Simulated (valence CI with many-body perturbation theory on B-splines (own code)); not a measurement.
# Energy levels of Lv75+

Computed by valence CI with perturbative core correlation (CI+MBPT): five valence electrons over a frozen Dirac-Fock core [Kr], a basis of 7 s, 7 p, 8 d, 6 f, 4 g, 1 h functions for each j, with the one-electron correlation potential Σ1, the two-electron term Σ2, the three-electron term Σ3, Breit, model QED; selected CI, second order for the rest (own B-spline code, finite nucleus).

The last digits are not significant, and no measured levels were compared; by estimate large intervals hold to a few tenths of a per cent, small ones and those within an open d or f shell to about a per cent. The list stops below the first excitations out of the core. Only levels of the ground parity were solved; by the run's estimate the other parity begins above the list, which can be wrong where configurations are misplaced. The start configuration was taken from a lighter ion of the sequence.

Levels 1 to 10 of 10, with energies above the lowest level, (4d3/2^4 4d5/2) J=5/2. "Leading %" is the weight of the configuration and term that name the level; weights of strongly mixed levels are sums over their largest components and can fall short. In the jj column 3d3/2^4 stands for four electrons in 3d with j = 3/2.

```tsv
No.	Configuration	Term	J	E (cm⁻¹)	Leading %	Second component	g	Leading jj
1	4d5	2D	5/2	0	29	21 % 4d5 2F	1.205	4d3/2^4 4d5/2 (100 %)
2	4d5	6S	5/2	1427500	27	26 % 4d5 4P	1.303	4d3/2^3 4d5/2^2 (99 %)
3	4d5	4G	7/2	1491600	28	26 % 4d5 2F	1.167	4d3/2^3 4d5/2^2 (100 %)
4	4d5	2H	11/2	1502700	48	26 % 4d5 4G	1.081	4d3/2^3 4d5/2^2 (100 %)
5	4d5	4D	3/2	1504300	36	24 % 4d5 4P	1.090	4d3/2^3 4d5/2^2 (100 %)
6	4d5	2G	9/2	1536000	39	22 % 4d5 4F	1.120	4d3/2^3 4d5/2^2 (100 %)
7	4d5	2D	5/2	1561200	44	22 % 4d5 2F	1.112	4d3/2^3 4d5/2^2 (99 %)
8	4d5	2G	7/2	1583100	39	39 % 4d5 2F	1.046	4d3/2^3 4d5/2^2 (100 %)
9	4d5	2S	1/2	1594800	38	28 % 4d5 4P	1.655	4d3/2^3 4d5/2^2 (99 %)
10	4d5	2D	3/2	1701500	69	14 % 4d5 4F	0.813	4d3/2^3 4d5/2^2 (99 %)
```

The ionisation energy to 4d4 3P_0 of the next ion comes out as 5890.4 eV. All 10 levels together are meant to be complete up to 2172200 cm⁻¹.

The calculation behind this needed 1.8 min of wall time on one thread of Arm Neoverse V2. The host was shared with other jobs.
